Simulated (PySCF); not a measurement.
An unknown gives this computed stick spectrum. Computed with TDDFT CAM-B3LYP/def2-SVPD, vertical, gas phase, core orbitals frozen in the response in PySCF. Geometries: PBE0-D3(BJ)/def2-SVP, one conformer each.

| state | E (eV) | λ (nm) | f |
| --- | --- | --- | --- |
| S1 | 4.84 | 256.4 | 0.101 |
| S2 | 5.73 | 216.2 | 0.078 |
| S3 | 6.17 | 200.9 | 0.014 |
| S4 | 6.36 | 194.9 | 0.023 |
| S5 | 6.66 | 186.1 | 0.078 |
| S6 | 7.03 | 176.3 | 0.065 |
| S7 | 7.23 | 171.5 | 0.016 |
| S8 | 7.41 | 167.2 | 0.031 |
| S9 | 7.53 | 164.7 | 0.048 |
| S10 | 7.78 | 159.4 | 0.031 |

Orbital energies (eV): HOMO-3 -10.80, HOMO-2 -10.28, HOMO-1 -9.69, HOMO -8.40, LUMO -0.51, LUMO+1 1.08, LUMO+2 1.18.

Question: Which candidate is it?
A. `C[SiH2]/C=C/[SiH3]`
B. `CC1[SiH2]C[SiH2]1`
C. `C[SiH2]/C=C\[SiH3]`
D. `BP[SiH2]CCC`

Answer: D. Its S1, at 4.84 eV, is the lowest among the candidates; the nearest of the others has S1 at 5.80 eV. S1 is HOMO→LUMO (90%). Löwdin shares by element: HOMO phosphorus 58%, boron 18%, silicon 10%, hydrogen 6% or more; LUMO boron 47%, phosphorus 23%, hydrogen 17% or more. At the same level the other candidates give, for their lowest levels:
- `C[SiH2]/C=C/[SiH3]`: 5.89 eV (f 0.000); 6.71 eV (f 0.615); 7.30 eV (f 0.001); 7.76 eV (f 0.001); 7.82 eV (f 0.005); T1 4.04 eV; HOMO -9.19, LUMO 0.27 eV
- `CC1[SiH2]C[SiH2]1`: 6.35 eV (f 0.002); 6.91 eV (f 0.004); 7.29 eV (f 0.060); 7.45 eV (f 0.036); 7.55 eV (f 0.005); T1 6.10 eV; HOMO -8.78, LUMO 0.81 eV
- `C[SiH2]/C=C\[SiH3]`: 5.80 eV (f 0.003); 6.45 eV (f 0.398); 7.27 eV (f 0.006); 7.42 eV (f 0.002); 7.64 eV (f 0.003); T1 3.90 eV; HOMO -9.12, LUMO 0.13 eV

The values belong to the conformer `[BH2:1][PH:2][SiH2:3][CH2:4][CH2:5][CH3:6]`: B1–P2–Si3–C4 177°, P2–Si3–C4–C5 172°, Si3–C4–C5–C6 62°.
Triplets come from the Tamm–Dancoff approximation.

Time and hardware: 4 timed runs behind this (TDDFT CAM-B3LYP/def2-SVPD; inputs of 15 to 18 atoms) took 90 s to 2.7 min of wall time each, on one thread of Arm Neoverse V1 or Intel Xeon Platinum 8488C (where recorded). Some hosts were shared, so the times are rough.
